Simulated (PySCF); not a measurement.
Values are calculated unless marked as measured or tabulated.
**AlGeH3NCl2O3**

The system: AlGeH3NCl2O3, a small molecule (built as: Ge site whose three back bonds go to Cl, Cl, OAl(OH)2; end group NH); neutral, doublet. The structure, one conformer, was relaxed in the gas phase by PBE0-D3(BJ)/def2-SVP. No frequency run checks that it is a minimum.

SMILES: [NH][Ge]([Cl])([Cl])[O][Al]([OH])[OH]

Coordinates in Å:
```
Ge1     0.809   -0.493    1.608
Cl2     2.172   -2.107    1.933
Cl3     1.125    1.019    3.085
O4      1.167    0.200    0.043
Al5     0.163    0.452   -1.310
O6      0.654    1.197   -2.740
O7     -1.421   -0.128   -1.086
N8     -0.913   -1.130    1.805
H9      1.530    1.541   -2.921
H10    -2.135   -0.071   -1.723
H11    -1.405   -0.927    0.913
```

EPR values by unrestricted B3LYP, IGLO-III on Al Cl N O, def2-TZVP-core on Ge, pcH-1 on H (-core: s and p functions uncontracted, three tight s functions added).

Predict g and the largest hyperfine couplings. Where does the spin sit?

g = 1.9977, 2.0035, 2.0077. The spin sits on N8 (102 %, bonded to 1 Ge + 1 H) by Mulliken populations.
```
atom  isotope  isotropic (MHz)  dipolar, principal values (MHz)
  N8      14N             26.3               -42.6, -40.8, 83.4
 H11       1H            -57.6                -50.5, -8.8, 59.4
 Ge1     73Ge             26.2                  -1.0, -0.1, 1.0
 Cl3     35Cl              2.6                 -5.3, -4.9, 10.2
 Cl2     35Cl              2.2                  -4.8, -4.4, 9.2
  O4      17O              1.8                   -1.5, 0.1, 1.4
```

How do the isotropic couplings move with BHandHLYP?

N8 26.3 to 35.7 MHz, H11 -57.6 to -66.4 MHz, Ge1 26.2 to 29.0 MHz, Cl3 2.6 to 3.0 MHz.

Hyperfine couplings lack scalar relativity, which matters from Cu on.

Of two timed runs behind this (inputs of 11 atoms), the shorter needed 3.4 min of wall time and the longer 3.7 min, on one thread of Intel Xeon 6975P-C. The hosts were shared with other jobs, which can slow a run.
